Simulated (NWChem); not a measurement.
```json
[
 {"": "A", "SMILES": "[NH2][Zr](=[NH])[NH2]", "formula": "ZrN3H5", "geometry optimised at": "PBE0/def2-SVP"},
 {"": "B", "SMILES": "C[O][Au]<-[OH2]", "formula": "CH5AuO2", "geometry optimised at": "PBE0/def2-SVP"},
 {"": "C", "SMILES": "C[S][Cd][NH2]", "formula": "CH5CdNS", "geometry optimised at": "PBE-D3(BJ)/def2-SVP"},
 {"": "D", "SMILES": "[OH2]->[Ag][SH]", "formula": "AgH3SO", "geometry optimised at": "PBE-D3(BJ)/def2-SVP"}
]
```

**Question.** Rank by dipole moment, lowest first, as NWChem gives it at M05-2X/def2-SVP; def2 core potentials past Kr. Flexible species stand in one conformer each, which need not be the lowest.

**Answer.** C (0.98 D), A (3.09 D), B (6.53 D), D (7.64 D)
